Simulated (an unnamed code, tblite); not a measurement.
Two members of one family (Series NiX2L2 tetrahedral), computed with the unnamed code in the gas phase; def2 core potentials for I, no spin–orbit coupling. The two geometries come from different levels. HOMO and LUMO are taken over both spins. Binding counts from free atoms in the multiplicity of their measured ground term, without zero-point energy. Singlets are spin-restricted. The spins of the ions were chosen, not always searched. Names give formal oxidation states. A dash marks a value that wasn't run or was left out as unsound. The structures are stationary points that may keep the symmetry of their start. Remarks come from the PBE and PBE0 runs and from stability tests at other levels; not every state was tested.

First: NiBr2(PH3)2 (singlet, charge 0, PBE-D4/def2-SVP geometry).

Cartesian coordinates in Å:
```
Ni 0.0980 -0.0239 0.0197
Br 0.7372 -1.5248 -1.6112
Br -0.6681 1.4915 1.5974
P 0.6812 1.6612 -1.2033
H 1.4473 2.7122 -0.6086
H -0.3911 2.4565 -1.7194
H 1.4207 1.4611 -2.4125
P -0.6226 -1.6709 1.2242
H 0.0323 -2.9405 1.1714
H -1.9486 -2.1074 0.9050
H -0.7864 -1.5149 2.6372
```

| level | HOMO (eV) | LUMO (eV) | gap (eV) | vertical IE (eV) | binding per atom (eV) |
| --- | --- | --- | --- | --- | --- |
| PBE-D4/def2-SVP | -4.62 | -3.31 | 1.31 | – | 2.80 |
| PBE-D4/def2-TZVP | -5.15 | -3.66 | 1.49 | 7.93 | 2.77 |
| r2SCAN-D4/def2-TZVP | -5.45 | -3.59 | 1.86 | 7.99 | 2.75 |
| PBE0-D4/def2-SVP | -6.63 | -2.16 | 4.47 | – | 2.66 |
| PBE0-D4/def2-TZVP | -6.96 | -2.55 | 4.40 | 8.18 | 2.66 |

Metal–donor distances: 2 × Br 2.31 to 2.32 Å, 2 × P 2.16 Å. The relaxed triplet lies at 0.33 eV (PBE0-D4/def2-TZVP) to 0.82 eV (PBE-D4/def2-TZVP) from the singlet.

Second: NiI2(THF)2 (triplet, charge 0, r2SCAN-D4/def2-SVP geometry; oxidised ion quartet).

Cartesian coordinates in Å:
```
Ni 1.2356 0.5470 0.7496
I 1.4657 3.0454 0.4104
I 2.4609 -1.3002 1.9735
O 0.9084 -0.1467 -1.1033
C 2.1305 -0.3545 -1.8692
C 1.7379 -0.0619 -3.3084
C 0.6615 1.0117 -3.1346
C -0.1030 0.4937 -1.9305
H 2.4736 -1.3803 -1.6745
H 2.8889 0.3576 -1.4966
H 2.5967 0.2749 -3.9084
H 1.3173 -0.9621 -3.7885
H 1.1209 1.9831 -2.8897
H 0.0199 1.1384 -4.0192
H -0.5832 1.2747 -1.3234
H -0.8456 -0.2768 -2.2053
O -0.6861 0.2371 1.2348
C -1.0654 0.8306 2.5101
C -2.1275 -0.1023 3.0691
C -1.6773 -1.4600 2.5247
C -1.2399 -1.1027 1.1174
H -1.4013 1.8590 2.3115
H -0.1667 0.8610 3.1513
H -2.1725 -0.0649 4.1669
H -3.1245 0.1628 2.6766
H -0.8122 -1.8362 3.0965
H -2.4684 -2.2251 2.5406
H -0.4539 -1.7525 0.7036
H -2.0902 -1.0509 0.4149
```

Problem. Estimate the same table for the second.

Solution. 
| level | HOMO (eV) | LUMO (eV) | gap (eV) | vertical IE (eV) | binding per atom (eV) |
| --- | --- | --- | --- | --- | --- |
| PBE-D4/def2-SVP | -4.63 | -3.91 | 0.72 | – | 4.21 |
| PBE-D4/def2-TZVP | -4.86 | -4.21 | 0.65 | 7.19 | 4.13 |
| r2SCAN-D4/def2-TZVP | -5.35 | -3.90 | 1.44 | 7.56 | 4.06 |
| PBE0-D4/def2-SVP | -6.21 | -2.53 | 3.68 | – | 4.14 |
| PBE0-D4/def2-TZVP | -6.32 | -2.78 | 3.54 | 7.93 | 4.07 |

Metal–donor distances: 2 × I 2.53 Å, 2 × O 2.01 Å. The relaxed singlet lies at 0.16 eV (PBE-D4/def2-TZVP) to 0.96 eV (PBE0-D4/def2-TZVP) from the triplet. Remarks: restricted SCF unstable in HF (singlet).

Cost: timed runs on AMD EPYC 7R13 or Intel Xeon Platinum 8488C. For example: PBE-D4/def2-SVP relaxation in the unnamed code (11 atoms), 6.5 s on 4 threads; PBE0-D4/def2-SVP single point in the unnamed code (2 runs, 11 to 29 atoms), 3.1 to 14 s each on 2 to 4 threads, plus one NVIDIA H100 GPU for one of the runs; r2SCAN-D4/def2-TZVP single point in the unnamed code (7 runs, 11 to 29 atoms), 6.5 to 55 s each on 2 to 4 threads, plus one NVIDIA H100 GPU for 4 of the runs; r2SCAN-D4/def2-SVP relaxation in the unnamed code (29 atoms), 97 s on one NVIDIA H100 GPU, with 2 threads. This isn't a like-for-like benchmark. The hosts and some GPUs were shared, so the times are rough. The unnamed code was a development build.
